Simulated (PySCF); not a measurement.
Input for PySCF:
```python
from pyscf import gto, scf, mp

mol = gto.M(
    atom='''
S     0.013936   -0.004006    0.377829
O    -0.033217    1.222429   -0.364198
O     0.005345   -1.214416   -0.391460
''',
    basis='def2-tzvpp',
    charge=0,
    spin=0,
    verbose=4,
)

mf = scf.RHF(mol)
mf.kernel()

pt = mp.MP2(mf, frozen=7)
pt.kernel()
print('E(MP2) = %.10f' % pt.e_tot)
mf.analyze()
```

Task: What does this run give for the SCF-reference HOMO-LUMO gap, number of basis functions, SCF-reference HOMO energy, MP2 correlation energy?

Result: 
The SCF-reference HOMO-LUMO gap is 13.91 eV. The number of basis functions is 104 and the SCF-reference HOMO energy is -13.57 eV. The MP2 correlation energy comes out as -0.6543 Eh.
